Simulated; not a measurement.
Isolated molecules relaxed with PBE0-D4/def2-TZVP; ΔE leaves out vibrations. CCSD(T)/CBS adds triple-zeta CCSD(T) − MP2 to the extrapolated MP2 energy (def2 sets, frozen cores). Functionals use def2-TZVPP. HSE06 is defined as in plane-wave codes. def2 core potentials past Kr. For Nb outer-core shells are correlated without core-valence functions, which leaves a few kJ/mol of doubt a bond. Each species was taken in one conformer, which may not be the lowest.

Reaction (formal exchange of groups at a C–N bond): `C[N]=[Nb]([F])([F])[F]` + `B[SiH2]OC` → `B[SiH2]OCC` + `[NH]=[Nb]([F])([F])[F]`

```
             level  ΔE (kcal/mol)  difference from CCSD(T)/CBS
      CAM-B3LYP-D4           -4.0                          0.2
            revPBE           -2.3                          1.9
              PBE0           -3.4                          0.8
             HSE06           -3.4                          0.8
           LC-ωPBE           -4.6                         -0.4
      MP2/def2-SVP           -1.9                          2.3
     HF/def2-TZVPP           -4.0                          0.2
CCSD(T)/def2-TZVPP           -4.1                          0.1
    MP2/def2-QZVPP           -2.2                          2.0
SCS-MP2/def2-QZVPP           -2.2                          2.0
       CCSD(T)/CBS           -4.2                            0
```

Largest T1 diagnostic among the species: 0.021, so the coupled-cluster value is less sure than usual.

At CCSD(T), def2-SVP lies +1.0 kcal/mol from the extrapolated value and def2-TZVPP +0.1 kcal/mol. From BLYP to BHLYP (50 % exact exchange), in def2-TZVPP and without D4, ΔE moves by −1.4 kcal/mol.

CCSD(T)/CBS has its own doubt, a few kJ/mol and more with outer-core shells, so smaller differences from it don't rank the levels.

Wall times of runs on species here (6 to 14 atoms): LC-wPBE/def2-TZVPP single point (4 runs), 2.9 to 7 s each on 2 to 4 threads; B3LYP-D4/def2-TZVPP single point (4 runs), 4.6 to 12 s each on 2 to 4 threads; MP2/def2-QZVPP single point (3 runs), 22 to 44 s each on 2 to 4 threads; CCSD(T)/def2-TZVPP single point (4 runs), 9.5 s to 10 min each on 2 to 4 threads, plus one NVIDIA H100 GPU for one of the runs. They ran on Arm Neoverse V2 or Intel Xeon at 2.5 GHz (where recorded). Some hosts and some GPUs were shared, so the times are rough. The program was a development build.
